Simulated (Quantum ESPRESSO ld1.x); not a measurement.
The numbers below are computed, except where a source is named.
V22+, configuration 2s1 (not the ground configuration).

Level of theory: Dirac Kohn-Sham, PBE, spin-unpolarised, spherical densities, point nucleus (ld1.x of Quantum ESPRESSO 7.5).

Energy parts (eV):
part                   energy
total                 -1811.2
kinetic                1843.3
electron-nucleus      -3658.8
Hartree                  47.6
exchange-correlation    -43.3

Orbitals (lengths in bohr, moments of r in powers of bohr; <r^-3> diverges for s and p1/2; r(90%) holds 90 % of the orbital's charge):
| orbital | occ. | eigenvalue (eV) | <1/r> | r(90%) | <r^4> | <r^-3> | small-component weight |
|---|---|---|---|---|---|---|---|
| 1s1/2 | 0 | -7218.89 | 23.45 | 0.114 | 0.00007719 | - | 7.16e-03 |
| 2s1/2 | 1 | -1775.32 | 5.846 | 0.393 | 0.009952 | - | 1.77e-03 |
| 2p1/2 | 0 | -1765.65 | 5.821 | 0.346 | 0.005896 | - | 1.76e-03 |
| 2p3/2 | 0 | -1752.93 | 5.739 | 0.348 | 0.006076 | 507.5 | 1.74e-03 |
| 3d3/2 | 0 | -763.074 | 2.547 | 0.692 | 0.09373 | 30.07 | 7.72e-04 |
| 3d5/2 | 0 | -761.851 | 2.539 | 0.693 | 0.09445 | 29.57 | 7.71e-04 |

The highest occupied level is 2s1/2 at -1775.3 eV. The configuration is held as typed, so some empty levels lie below it. Summed over all electrons, <r^2> = 0.07787 bohr^2, which gives a Langevin (diamagnetic) susceptibility term of -0.0617 x 10^-6 cm^3/mol. The density falls to 0.001 e/bohr^3 at r = 0.74 bohr.

Timing: the calculation behind this took 1.1 s of wall time on one thread (processor not recorded).
